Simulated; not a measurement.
Values are calculated unless marked as measured or tabulated.
Code: a radial shooting solver on a logarithmic mesh with Libxc functionals. Model: scalar-relativistic Kohn-Sham, LB94 model potential, spin-unpolarised, spherical densities, finite nucleus; Fermi nuclear charge, rms radius of each element as measured or else 0.836 A^(1/3) + 0.57 fm. Response by self-consistent Sternheimer equations with the Hartree and adiabatic LDA kernel, the relativistic mass of each level held fixed and spin-orbit coupling left out. For heavy and open-shell atoms this level of theory can miss by tens of per cent. Rank Rb, Fm2+, Cu, Tm3+, Re, Sc+, Pt3+, O (NIST ground configurations) by static dipole polarisability, largest first.

Answer. Rb 154.8, Re 47.42, Sc+ 41.15, Cu 27.05, Fm2+ 9.195, Pt3+ 6.231, O 5.034, Tm3+ 4.641 bohr^3.

Time and hardware: 8 timed runs behind this took 0.27 to 1.9 s of wall time each (median 1.1 s), on one thread (processor not recorded).
